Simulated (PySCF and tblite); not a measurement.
The numbers below are computed, except where a source is named.
System: GaMe2(k2-BH4), with the starting minimum (Å):

```
 1 Ga    0.159   -0.135    0.112
 2 C    -0.334   -0.603    1.946
 3 H    -0.377   -1.696    2.068
 4 H    -1.313   -0.180    2.211
 5 H     0.417   -0.222    2.656
 6 C     1.735   -0.585   -0.958
 7 H     1.673   -0.134   -1.958
 8 H     1.826   -1.676   -1.069
 9 H     2.652   -0.225   -0.465
10 B    -1.326    1.124   -0.941
11 H    -2.341    1.461   -0.373
12 H    -1.119    1.471   -2.081
13 H    -1.309   -0.165   -0.936
14 H    -0.342    1.563   -0.234
```

Motion: exchange of bridging H13 and terminal H11. GFN2-xTB gives an electronic barrier of 3.1 kcal/mol.

Spin–orbit effects of heavy atoms on shieldings are missing.

Question: What does B3LYP/pcSseg-1 + D3(BJ) give on PBE0-D3(BJ)/def2-SVP geometries?

Answer: A barrier of 8.9 kcal/mol, 5.9 above the tight-binding barrier (from unrounded values) and, with GFN2-xTB thermal terms, ΔG‡(298 K) = 8.4 kcal/mol and k = 1.7×10⁷ s⁻¹ (4 equivalent paths).

Question: And the level of the geometries itself, PBE0-D3(BJ)/def2-SVP?

Answer: 8.1 kcal/mol.

Programs: tblite and PySCF.

Cost: the calculation behind this (14 atoms in its input) took 5.5 min of wall time on one thread of Arm Neoverse V1, with a peak memory of 0.71 GiB. The host was shared, so the time is rough.
